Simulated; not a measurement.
Q: Coherent X-ray form factor from a spherical all-electron density. Method: scalar-relativistic Kohn-Sham, r2SCAN, spin-polarised, spherical densities, finite nucleus; meta-GGA in the generalised Kohn-Sham scheme; Fermi nuclear charge, rms radius of each element as measured or else 0.836 A^(1/3) + 0.57 fm; computed with a radial shooting solver on a logarithmic mesh with Libxc functionals.

sin(theta)/lambda (1/angstrom),f0 (electrons)
0.05,88.955
0.1,86.081
0.15,82.007
0.2,77.430
0.25,72.877
0.3,68.637
0.4,61.356
0.5,55.360
0.6,50.214
0.8,41.794
1,35.390
1.25,29.211
1.5,24.284
2,17.594

The species is in the configuration that NIST lists as its ground one. Which atom or ion scatters so?

A: The uranium ion U2+, [Rn] 5f4. Extrapolating in s^2 from the first two rows gives f0(0) = 89.9, near the electron count 90; among species with that count, the fall with angle is slower the higher Z, and the table is that of Z = 92; from so few rows the species is fixed only to a neighbour or two.

Time and hardware: the calculation behind this needed 0.25 s on one thread (processor not recorded).
